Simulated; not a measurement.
Spin polarisation of the 6d2 shell in neutral thorium. Start: [Rn] 6d(up 1, down 1) 7s2; electrons of 6d are moved from spin down to spin up, other shells keep equal spins. Method: scalar-relativistic Kohn-Sham, r2SCAN, spin-polarised, spherical densities, finite nucleus; meta-GGA in the generalised Kohn-Sham scheme; Fermi nuclear charge, rms radius of each element as measured or else 0.836 A^(1/3) + 0.57 fm; computed with a radial shooting solver on a logarithmic mesh with Libxc functionals.

moment (Bohr magnetons),E - E(0) (eV),e(6d up) (eV),e(6d down) (eV),7s down minus up (eV),6p down minus up (eV)
0,0.000,-3.024,-3.024,0.000,0.000
0.5,-0.042,-3.185,-2.845,0.202,0.203
1,-0.170,-3.327,-2.643,0.408,0.406
1.5,-0.385,-3.455,-2.421,0.628,0.609
2,-0.685,-3.568,-2.212,0.875,0.811

At moment 2 the spin-polarisation energy is -0.685 eV and the 6d exchange splitting 1.356 eV, that is 0.678 eV per Bohr magneton; E = -I m^2/4 would give I = 0.685 eV.

Timing: 5 timed runs behind this took 0.38 to 0.42 s of wall time each (median 0.39 s), on one thread (processor not recorded).
